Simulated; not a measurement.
Question: Coulomb parameter of the 6d shell of neutral hassium in the model configuration [Rn] 5f14 6d6.5 7s1.5, as a second difference U = [E(n + 0.5) + E(n - 0.5) - 2 E(n)] / (0.5)^2 with all orbitals relaxed. "Bare": the charge of the atom changes with n. "Screened": the 7s shell takes up the change at fixed total charge, which measures U(6d,6d) + U(7s,7s) - 2 U(6d,7s). Calculated with a radial shooting solver on a logarithmic mesh with Libxc functionals: scalar-relativistic Kohn-Sham, r2SCAN, spin-unpolarised, spherical densities, finite nucleus; meta-GGA in the generalised Kohn-Sham scheme; Fermi nuclear charge, rms radius 5.97 fm (estimated from 0.836 A^(1/3) + 0.57 fm). Estimate both.

Answer: U(bare) = 8.048 eV, U(screened by 7s) = 0.207 eV, against the Slater integral F0(6d,6d) = 11.796 eV with frozen orbitals. The step up makes a negative ion, whose loosely bound charge lowers the bare value.

Run times: 5 timed runs behind this took 0.12 s of wall time each, on one thread (processor not recorded).
